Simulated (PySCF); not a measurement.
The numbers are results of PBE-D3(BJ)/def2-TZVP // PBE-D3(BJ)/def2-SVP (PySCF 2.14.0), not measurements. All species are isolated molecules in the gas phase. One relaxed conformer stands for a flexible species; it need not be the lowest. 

Reference species: [B(F)3(N(CH3)3)] (neutral, multiplicity 1).

```yaml
LUMO: -0.19 eV
HOMO: -7.78 eV
HOMO–LUMO gap: 7.59 eV
```

After one change: the LUMO falls by 3.08 eV; the HOMO drops by 0.04 eV; the HOMO–LUMO gap falls by 3.04 eV.

What was changed between the two runs? The new species is one of these.
A. [B(F)3(pyridine)]
B. [B(F)3(CH3OH)]
C. [B(F)3(CH3CN)]
D. [B(F)3(H2O)]

A, [B(F)3(pyridine)]
